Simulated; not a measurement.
The numbers below are computed, except where a source is named.
Rg I, configuration [Rn] 5f14 6d10 7s1 (a chosen configuration; the ground configuration is not known).

Level of theory: Dirac Kohn-Sham, PW91, spin-unpolarised, spherical densities, finite nucleus; Fermi nuclear charge, rms radius 6.05 fm (estimated from 0.836 A^(1/3) + 0.57 fm) (a radial shooting solver on a logarithmic mesh with Libxc functionals).

Energy parts (eV):
| part | energy |
|---|---|
| total | -1257180.41 |
| kinetic | 1775866.26 |
| electron-nucleus | -3464518.93 |
| Hartree | 450344.26 |
| exchange-correlation | -18872.00 |

Orbitals (lengths in bohr, moments of r in powers of bohr):
[
 {"orbital": "1s1/2", "occ.": "2", "eigenvalue (eV)": "-186723.6", "<r^2>": "0.0001456", "small-component weight": "2.01e-01"},
 {"orbital": "2s1/2", "occ.": "2", "eigenvalue (eV)": "-37757.59", "<r^2>": "0.002070", "small-component weight": "4.95e-02"},
 {"orbital": "2p1/2", "occ.": "2", "eigenvalue (eV)": "-36798.74", "<r^2>": "0.001336", "small-component weight": "5.02e-02"},
 {"orbital": "2p3/2", "occ.": "4", "eigenvalue (eV)": "-26497.76", "<r^2>": "0.002484", "small-component weight": "3.81e-02"},
 {"orbital": "3s1/2", "occ.": "2", "eigenvalue (eV)": "-10080.28", "<r^2>": "0.01367", "small-component weight": "1.74e-02"},
 {"orbital": "3p1/2", "occ.": "2", "eigenvalue (eV)": "-9605.114", "<r^2>": "0.01193", "small-component weight": "1.75e-02"},
 {"orbital": "3p3/2", "occ.": "4", "eigenvalue (eV)": "-7120.977", "<r^2>": "0.01790", "small-component weight": "1.39e-02"},
 {"orbital": "3d3/2", "occ.": "4", "eigenvalue (eV)": "-6368.095", "<r^2>": "0.01311", "small-component weight": "1.38e-02"},
 {"orbital": "3d5/2", "occ.": "6", "eigenvalue (eV)": "-5938.550", "<r^2>": "0.01463", "small-component weight": "1.30e-02"},
 {"orbital": "4s1/2", "occ.": "2", "eigenvalue (eV)": "-2855.630", "<r^2>": "0.06154", "small-component weight": "6.76e-03"},
 {"orbital": "4p1/2", "occ.": "2", "eigenvalue (eV)": "-2622.517", "<r^2>": "0.05968", "small-component weight": "6.69e-03"},
 {"orbital": "4p3/2", "occ.": "4", "eigenvalue (eV)": "-1917.862", "<r^2>": "0.08383", "small-component weight": "5.30e-03"},
 {"orbital": "4d3/2", "occ.": "4", "eigenvalue (eV)": "-1552.994", "<r^2>": "0.07971", "small-component weight": "5.07e-03"},
 {"orbital": "4d5/2", "occ.": "6", "eigenvalue (eV)": "-1438.029", "<r^2>": "0.08661", "small-component weight": "4.79e-03"},
 {"orbital": "4f5/2", "occ.": "6", "eigenvalue (eV)": "-958.8665", "<r^2>": "0.07446", "small-component weight": "4.43e-03"},
 {"orbital": "4f7/2", "occ.": "8", "eigenvalue (eV)": "-925.1899", "<r^2>": "0.07750", "small-component weight": "4.31e-03"},
 {"orbital": "5s1/2", "occ.": "2", "eigenvalue (eV)": "-727.1224", "<r^2>": "0.2392", "small-component weight": "2.54e-03"},
 {"orbital": "5p1/2", "occ.": "2", "eigenvalue (eV)": "-623.3363", "<r^2>": "0.2483", "small-component weight": "2.43e-03"},
 {"orbital": "5p3/2", "occ.": "4", "eigenvalue (eV)": "-423.4191", "<r^2>": "0.3460", "small-component weight": "1.87e-03"},
 {"orbital": "5d3/2", "occ.": "4", "eigenvalue (eV)": "-271.7183", "<r^2>": "0.3929", "small-component weight": "1.63e-03"},
 {"orbital": "5d5/2", "occ.": "6", "eigenvalue (eV)": "-243.2565", "<r^2>": "0.4280", "small-component weight": "1.52e-03"},
 {"orbital": "5f5/2", "occ.": "6", "eigenvalue (eV)": "-65.5771", "<r^2>": "0.6100", "small-component weight": "1.08e-03"},
 {"orbital": "5f7/2", "occ.": "8", "eigenvalue (eV)": "-59.7510", "<r^2>": "0.6410", "small-component weight": "1.04e-03"},
 {"orbital": "6s1/2", "occ.": "2", "eigenvalue (eV)": "-124.8392", "<r^2>": "1.015", "small-component weight": "7.35e-04"},
 {"orbital": "6p1/2", "occ.": "2", "eigenvalue (eV)": "-88.1831", "<r^2>": "1.171", "small-component weight": "6.40e-04"},
 {"orbital": "6p3/2", "occ.": "4", "eigenvalue (eV)": "-48.2237", "<r^2>": "1.801", "small-component weight": "4.22e-04"},
 {"orbital": "6d3/2", "occ.": "4", "eigenvalue (eV)": "-8.2332", "<r^2>": "3.648", "small-component weight": "2.18e-04"},
 {"orbital": "6d5/2", "occ.": "6", "eigenvalue (eV)": "-5.5072", "<r^2>": "4.514", "small-component weight": "1.80e-04"},
 {"orbital": "7s1/2", "occ.": "1", "eigenvalue (eV)": "-8.4602", "<r^2>": "7.569", "small-component weight": "9.52e-05"}
]

The highest occupied level is 6d5/2 at -5.507 eV. Summed over all electrons, <r^2> = 78.87 bohr^2, which gives a Langevin (diamagnetic) susceptibility term of -62.5 x 10^-6 cm^3/mol. The density falls to 0.001 e/bohr^3 at r = 4.37 bohr. The electron density at the nucleus is 3.199e+07 e/bohr^3.

Timing: the run behind this needed 0.24 s of wall time on one thread (processor not recorded).
